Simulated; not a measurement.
Reactions of BClFH4NSi, SMILES `N[SiH](Cl)BF`.

Program: an electronic-structure code. Geometries: PBE0-D4/def2-TZVP. ΔE: electronic, gas phase. CCSD(T)/CBS adds triple-zeta CCSD(T) − MP2 to the extrapolated MP2 energy (def2 sets, frozen cores). This one scheme is used for every species. DFT in def2-TZVPP. One conformer a species, not always the lowest.

```tsv
reaction	HF/CBS(def2) (eV)	r2SCAN-D4 (eV)	MP2/CBS(def2) (eV)	ωB97M-V (eV)
`N[SiH](Cl)BF` → `BF` + `N[Si]Cl`	0.89	1.14	1.07	0.90
`N[SiH](Cl)BF` + `C=N` → `C=N[SiH](N)Cl` + `BF`	-0.95	-0.80	-0.95	-0.85
`N[SiH](Cl)BF` + SiH₄ → `N[SiH]([SiH3])BF` + HCl	1.42	1.16	1.29	1.25
`N[SiH](Cl)BF` + H–F → `N[SiH](F)Cl` + `BF`	-2.17	-1.86	-1.90	-1.91
`N[SiH](Cl)BF` + H₂ → `N[SiH2]BF` + HCl	0.87	1.07	1.13	1.03
```

Q: Give the CCSD(T)/CBS values in the same order. (Best estimate.)

A: the program gave: 1.00, -0.83, 1.19, -1.84, 1.02 eV.

Largest T1 diagnostic: 0.014, for `N[SiH]([SiH3])BF`.

Wall times of runs on species here: PBE0-D4/def2-TZVP vibrational analysis (11 runs), 0.15 s to 4.6 min each. They ran on 2 to 4 threads of various AMD EPYC and Arm Neoverse processors (where recorded). Some shared hosts; development build.
